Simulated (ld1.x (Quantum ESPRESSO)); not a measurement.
## Plane-wave convergence, ultrasoft potential for phosphorus

```json
{
  "Element": "phosphorus (P)",
  "Generator": "ld1.x (Quantum ESPRESSO) 7.5",
  "Type": "ultrasoft",
  "Functional": "PBE",
  "Relativity": "non-relativistic",
  "Frozen core": "[Ne]",
  "Valence charge": "5",
  "Reference configuration": "3s2 3p3",
  "Partial waves": "3s (bound): rcut 1.25, rcutus 1.70 bohr; 3s channel at 3.05 Ry: rcut 1.25, rcutus 1.70 bohr; 3p (bound): rcut 1.56, rcutus 1.66 bohr; 3p channel at 3.5 Ry: rcut 1.56, rcutus 1.66 bohr; 3d channel at 0.4 Ry: rcut 1.60, rcutus 1.95 bohr; 3d channel at 1.15 Ry: rcut 1.60, rcutus 1.95 bohr",
  "Local potential": "all-electron potential smoothed inside 2.05 bohr (lloc = -1)",
  "Core correction": "none",
  "Augmentation charge": "built from norm-conserving waves at rcut, not smoothed further"
}
```

The pseudo-atom Hamiltonian at the reference potential is diagonalised in spherical Bessel functions j_l(qr) that vanish at 20 bohr, with q² up to the cutoff. All-electron valence levels (Ry): 3s -1.0213, 3p -0.4055.

Q: How do the lowest levels (Ry) of each channel move with the cutoff, and are there ghosts?

A:

```json
{"cutoff (Ry)": "8", "s #1": "-1.0189", "s #2": "-0.0271", "p #1": "-0.3963", "d #1": "0.0641", "d #2": "0.1439", "f #1": "0.1144", "f #2": "0.2425", "Σ f·Δε (mRy)": "34.0"}
{"cutoff (Ry)": "12", "s #1": "-1.0212", "s #2": "-0.0275", "p #1": "-0.4040", "d #1": "0.0638", "d #2": "0.1423", "f #1": "0.1144", "f #2": "0.2425", "Σ f·Δε (mRy)": "6.2"}
{"cutoff (Ry)": "15", "s #1": "-1.0214", "s #2": "-0.0275", "p #1": "-0.4051", "d #1": "0.0638", "d #2": "0.1417", "f #1": "0.1144", "f #2": "0.2425", "Σ f·Δε (mRy)": "2.6"}
{"cutoff (Ry)": "21", "s #1": "-1.0214", "s #2": "-0.0275", "p #1": "-0.4055", "d #1": "0.0637", "d #2": "0.1412", "f #1": "0.1144", "f #2": "0.2425", "Σ f·Δε (mRy)": "1.1"}
{"cutoff (Ry)": "25", "s #1": "-1.0215", "s #2": "-0.0275", "p #1": "-0.4057", "d #1": "0.0637", "d #2": "0.1412", "f #1": "0.1144", "f #2": "0.2425", "Σ f·Δε (mRy)": "0.5"}
{"cutoff (Ry)": "35", "s #1": "-1.0215", "s #2": "-0.0275", "p #1": "-0.4058", "d #1": "0.0636", "d #2": "0.1412", "f #1": "0.1144", "f #2": "0.2425", "Σ f·Δε (mRy)": "0.1"}
{"cutoff (Ry)": "400", "s #1": "-1.0216", "s #2": "-0.0275", "p #1": "-0.4058", "d #1": "0.0636", "d #2": "0.1412", "f #1": "0.1144", "f #2": "0.2425", "Σ f·Δε (mRy)": "0.0"}
```

Result: no extra level below or beside the all-electron valence levels (s, p, d, f tested); 10 mRy is reached at 12 Ry and 1 mRy at 25 Ry.

Run time: the run behind this took 0.8 s of wall time on one thread (processor not recorded).
